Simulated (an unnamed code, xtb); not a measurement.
One start relaxed at several levels (xtb for GFN2-xTB, else the unnamed code in def2-TZVP; correlated levels with the program's default frozen cores; the unnamed code runs restricted): C2H4Ge (intended: SMILES C#[C][GeH3]), flat 2D drawing taken as the geometry.

```xyz
7

C     -0.1089     1.5173    -1.3927
C     -0.0271     0.3774    -0.3464
Ge     0.0547    -0.7625     0.6999
H     -0.1647     2.2959    -2.1074
H     -1.4172    -0.4955     1.1059
H      1.5266    -1.0296     0.2940
H      0.1365    -1.9029     1.7467
```
Charge 0, spin multiplicity 1.

MP2 started from a stationary point reached with PBE0/def2-TZVP. The start has about C2v symmetry, which a relaxation tends to keep; saddle points are then followed down their imaginary modes, and whether a run stops on one can hang on numerical noise. Bonds are judged by distance (1.2 times the sum of covalent radii, 1.32 for bridging hydrogen, 1.5 where pieces are held stiffly; atoms across a flat four-ring of two O, N, S or halogen bridges, and doubly bridged s-block atoms, are not joined).

```
level             first stationary point  lowering from it (kcal/mol)  final structure  point group  C–C bonds (Å)  C–Ge bonds (Å)  C–H bonds (Å)  lowest mode (cm⁻¹)  rough cost (core-s, shared machine)
--------  ------------------------------  ---------------------------  ---------------  -----------  -------------  --------------  -------------  ------------------  -----------------------------------
GFN2-xTB                         minimum                          0.0       same bonds          C3v          1.203           1.890          1.053                 207                                    -
PBE                              minimum                          0.0       same bonds          C3v          1.216           1.907          1.072                 215                                   50
PBE0      first-order saddle, 1789i cm⁻¹                         87.8       same bonds          C3v          1.205           1.900          1.066                 226                                  100
MP2       first-order saddle, 1762i cm⁻¹                         93.3       same bonds          C3v              ?               ?          1.066                   ?       200 (from a pre-relaxed start)
```

Problem. Estimate the withheld MP2 entries.

Solution. 
- MP2, C–C bonds (Å): 1.221
- MP2, C–Ge bonds (Å): 1.898
- MP2, lowest mode (cm⁻¹): 220

GFN2-xTB, PBE: The run left the plane of its flat start without a push: numerical noise or an electronic solution of lower symmetry broke it.
PBE0, MP2: So large a drop along so stiff a mode may mean that the electronic configuration changes on the way.
